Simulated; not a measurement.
Correlation energies from several functionals, in hartree. Species: Yb2+ [Xe] 4f14; Zn [Ar] 3d10 4s2; Yb+ [Xe] 4f14 6s1; Co4+ [Ar] 3d5; P [Ne] 3s2 3p3. Calculated with a radial shooting solver on a logarithmic mesh with Libxc functionals: non-relativistic Kohn-Sham, LDA (Slater exchange, Perdew-Wang correlation), spin-polarised, spherical densities, point nucleus. Every spin shell is full or empty, so the densities are truly spherical. Functionals are evaluated on that one density, not self-consistently.

\begin{tabular}{lrrrrr}
functional & Yb2+ & Zn & Yb+ & Co4+ & P \\ \hline
PW92 & -7.0467 & -2.6528 & -7.0709 & -2.0644 & -1.1123 \\
PZ & -7.0499 & -2.6488 & -7.0740 & -2.0520 & -1.1075 \\
Wigner & -3.6933 & -1.5848 & -3.7069 & -1.1434 & -0.68870 \\
Chachiyo & -6.9663 & -2.6118 & -6.9900 & -2.0251 & -1.0898 \\
PBEsol & -4.5939 & -1.6076 & -4.6072 & -1.1999 & -0.61535 \\
P86 & -4.6053 & -1.5946 & -4.6202 & -1.1829 & -0.59461 \\
OP (B88) & -3.6195 & -1.3756 & -3.6270 & -1.0375 & -0.54326 \\
TPSS & -4.0934 & -1.4048 & -4.1014 & -1.0468 & -0.52887 \\
SCAN & -4.1509 & -1.4257 & -4.1697 & -1.0332 & -0.52363 \\
B95 & -5.0830 & -1.6755 & -5.0919 & -1.2564 & -0.60009 \\
Tao-Mo & -3.9975 & -1.3356 & -4.0059 & -0.98553 & -0.47734 \\
\end{tabular}

Time and hardware: 5 timed runs behind this took 0.11 to 0.28 s of wall time each (median 0.17 s), on one thread of Arm Neoverse V2. The hosts were shared with other jobs, which can slow a run.
